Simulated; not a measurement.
Reactions of C2H4O3Ti, SMILES `C#[C][Ti]([OH])([OH])[OH]`.

Computed with an electronic-structure code on PBE0-D4/def2-TZVP structures; ΔE is electronic, products minus reactants. CBS: MP2 limit from def2 TZ/QZ plus the TZ coupled-cluster correction, frozen cores. Elements past krypton have def2 core potentials. For Br, Sn, Ti outer-core shells are correlated without core-valence functions, which leaves a few kJ/mol of doubt a bond. Scalar relativity is left out up to krypton. Each species was taken in one conformer, which may not be the lowest.

**Question.** Order these by ΔE at CCSD(T)/CBS, lowest first. (Best estimate.)
A. `C#[C][Ti]([OH])([OH])[OH]` + `C[CH](Cl)[SnH3]` → `[CH3][Ti]([OH])([OH])[OH]` + `C#C[CH](Cl)[SnH3]`
B. `C#[C][Ti]([OH])([OH])[OH]` + `[SiH3]C[SiH2]Br` → `[OH][Ti]([OH])([OH])[Br]` + `C#C[SiH2]C[SiH3]`
C. `C#[C][Ti]([OH])([OH])[OH]` + `CC1=CC(C)=[O+][B-](Cl)(Cl)O1` → `CC1=CC(C)=[O+][Ti-]([OH])([OH])([OH])[O]1` + `C#CB(Cl)Cl`
D. `C#[C][Ti]([OH])([OH])[OH]` + `CC1=CC(C(F)(F)F)=[O+][Ti-]([F])([F])([F])[O]1` → `CC1=CC(C(F)(F)F)=[O+][Ti-]([OH])([OH])([OH])[O]1` + `C#[C][Ti]([F])([F])[F]`

**Answer.** B (-0.68 eV), C (-0.14 eV), D (+0.12 eV), A (+0.43 eV).

Largest T1 diagnostic: 0.024, for `C#[C][Ti]([OH])([OH])[OH]`.

Wall times of runs on species here: PBE0-D4/def2-TZVP vibrational analysis (5 runs), 63 s to 2.8 min each. They ran on 4 to 8 threads of various Arm Neoverse and Intel Xeon processors (where recorded). Some shared hosts; development build.
